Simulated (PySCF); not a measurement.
How methods differ on the excitation energy of Am⁺

Am⁺ [Rn] 5f7 7s1 (9S) → Am⁺ [Rn] 5f7 6d1 (9D), as a difference of total energies. Computed with PySCF 2.14 in cc-pVDZ-X2C, with scalar relativity by spin-free X2C-1e. Correlated levels: valence: [Xe] 4f14 5d10 frozen. The calculations carry no spin-orbit coupling.

| method | excitation energy (eV) |
| --- | --- |
| UHF | 1.690 |
| MP2 (valence) | 2.041 |
| SCS-MP2 (valence) | 1.960 |
| CCSD (valence) | 1.994 |
| CCSD(T) (valence) | 2.034 |

Question: How much does correlation contribute at CCSD(T) (valence)?

Answer: 2.034 − (1.690) = 0.344 eV, measured against UHF.

A first-order spin-orbit estimate (lowest level to lowest level, LS coupling) adds -0.287 eV.
